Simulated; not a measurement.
A set of 12 reactions (ligand exchange), with CCSD(T)/CBS values in kJ/mol:

```tsv
reaction	ΔE
`Cl[Si]Br` + `CC(C)(C)O` → `CC(C)(C)O[Si]Cl` + HBr	-20.0
`C=[CH][ZnH]` + `BS` → `B[S][ZnH]` + `C=C`	-111.4
`F/C=N/[SiH2]F` + `NBO` → `NBO[SiH2]F` + `N=CF`	-49.6
`O[Si]([SiH3])(Cl)Br` + CH₃OH → `CO[SiH3]` + `O[SiH](Cl)Br`	-85.4
`CC[SiH2][SiH2]F` + `CO[SiH2]S` → `CO[SiH2]S[SiH2]F` + `CC[SiH3]`	-82.0
`F[SiH2]OBS` + `O[SiH](F)F` → `F[SiH2]O[SiH](F)F` + `OBS`	-18.7
`BCC(O)[SiH3]` + `O[Si](F)(Cl)O[SiH3]` → `F[Si](Cl)(O[SiH3])O[SiH3]` + `BCCO`	-127.8
`Cl[SiH2]Br` + `F[Si](S)(Cl)Cl` → `F[Si](Cl)(Cl)S[SiH2]Cl` + HBr	27.8
`C[SiH2]S[SiH](C)Cl` + `[AsH3]` → `C[SiH2][AsH2]` + `C[SiH](S)Cl`	41.4
`BNC(=O)S` + `O[SiH](O)[SiH3]` → `BO[SiH](O)[SiH3]` + `NC(=O)S`	-10.2
`F[SiH](F)S` + `[SiH3]S` → `F[SiH](F)S[SiH3]` + H₂S	-8.6
`O[SiH](O)[Si](F)(Cl)Cl` + `[OH][AlH2]` → `O[SiH](O)[O][AlH2]` + `F[SiH](Cl)Cl`	-161.8
```

Gas-phase electronic energies from the program, PBE0-D4/def2-TZVP geometries. CBS: MP2 limit from def2 TZ/QZ plus the TZ coupled-cluster correction, frozen cores. This one scheme is used for every species. DFT in def2-TZVPP. B3LYP here is the variant with VWN-RPA as its local correlation; programs differ in this. For As, Br outer-core shells are correlated without core-valence functions, which leaves a few kJ/mol of doubt a bond. Scalar relativity is left out up to krypton. One conformer a species, not always the lowest.

Q: Give the mean, mean absolute and largest difference (level minus CCSD(T)/CBS, kJ/mol) for: PBE-D4, r2SCAN-D4, PBE0-D4, B3LYP-D4, B2PLYP, PBE0, B3LYP, HF/def2-TZVPP, MP2/def2-TZVPP, SCS-MP2/def2-TZVPP, CCSD(T)/def2-TZVPP, HF/def2-QZVPP, SCS-MP2/def2-QZVPP, CCSD/CBS(def2). (Estimate.)

A: the program gave:
```
             level  mean  mean absolute  largest
            PBE-D4   9.1           10.6     33.3
         r2SCAN-D4   2.0            2.3      6.5
           PBE0-D4   5.3            6.3     19.7
          B3LYP-D4   1.0            3.7      9.8
            B2PLYP   0.1            3.5     -7.2
              PBE0   6.1            7.6     15.1
             B3LYP   2.3            5.7     10.7
     HF/def2-TZVPP  -7.5           11.9    -29.7
    MP2/def2-TZVPP  -1.6            3.9     -8.7
SCS-MP2/def2-TZVPP  -2.6            4.4    -12.9
CCSD(T)/def2-TZVPP  -0.2            2.3      7.2
     HF/def2-QZVPP  -8.6           12.8    -32.4
SCS-MP2/def2-QZVPP  -2.8            4.0    -12.4
    CCSD/CBS(def2)  -1.0            2.2     -4.6
```

The largest T1 diagnostic in the set is 0.017, for `B[S][ZnH]` (customary mark 0.02).

CCSD(T)/CBS is a level of theory with its own doubt, and the functionals carry their triple-zeta basis error, so these figures describe this set and don't rank the functionals.

Wall times of runs on species here (2 to 16 atoms): PBE-D4/def2-TZVPP single point (47 runs), 0.2 to 12 s each on 2 to 4 threads, plus one NVIDIA H100 GPU for 7 of the runs; r2SCAN-D4/def2-TZVPP single point (47 runs), 0.45 to 14 s each on 2 to 4 threads, plus one NVIDIA H100 GPU for 7 of the runs; PBE0-D4/def2-TZVP relaxation (47 runs), 0.6 s to 4.3 min each on 2 to 4 threads, plus one NVIDIA H100 GPU for 9 of the runs; PBE0-D4/def2-TZVP vibrational analysis (32 runs), 2.9 s to 4.7 min each on 2 to 4 threads, plus one NVIDIA H100 GPU for 3 of the runs. They ran on various AMD EPYC, Arm Neoverse and Intel Xeon processors (where recorded). Some hosts and some GPUs were shared with other jobs. The program was a development build.
